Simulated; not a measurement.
The numbers below are computed, except where a source is named.
Tm, 69 electrons, occupied as [Xe] 4f13 6s1 5d1 (not the ground configuration). Code: a radial shooting solver on a logarithmic mesh with Libxc functionals. Model: Dirac Kohn-Sham, PW91, spin-unpolarised, spherical densities, point nucleus; open shells are shared between the two j in proportion to 2j + 1.

Normalised radial functions P(r) = r R(r) (large component), r in bohr:

```
   r/bohr * 6s1/2, o 5d3/2 (the largest magnitude, 0.544, reaches the edge; | marks zero, & curves that meet)
 0.001382                             o*
 0.001903                             o*
 0.002621                             o*
 0.003609                             o *
 0.004971                             o *
 0.006845                             o *
 0.009427                             o *
  0.01298                             o *
  0.01788                             o*
  0.02462                             *o
   0.0339                           * |o
  0.04669                          *  | o
   0.0643                          *  |  o
  0.08855                            *|    o
   0.1229                             |  *  o
   0.1693                             |    &
   0.2331                             o*
    0.321                       o*    |
   0.4421                    o *      |
   0.6088                         o   | *
   0.8384                             |     o    *
    1.155                             |         *     o
     1.59                          *  |                      o
     2.19          *                  |                        o
    3.016  *                          |                      o
    4.153    *                        |                  o
    5.719             *               |             o
    7.876                      *      |        o
    10.85                           * |    o
    14.94                             * o
```

6s1/2: eigenvalue -3.906 eV, 5 radial nodes at r = 0.0241, 0.0957, 0.248, 0.578, 1.49 bohr, <r> = 4.02 bohr, 90 % of the charge inside 6.01 bohr. 5d3/2: eigenvalue -0.892 eV, 2 radial nodes at r = 0.231, 0.709 bohr, <r> = 3.95 bohr, 90 % of the charge inside 7.11 bohr.

The calculation behind this took 0.49 s of wall time on one thread (processor not recorded).
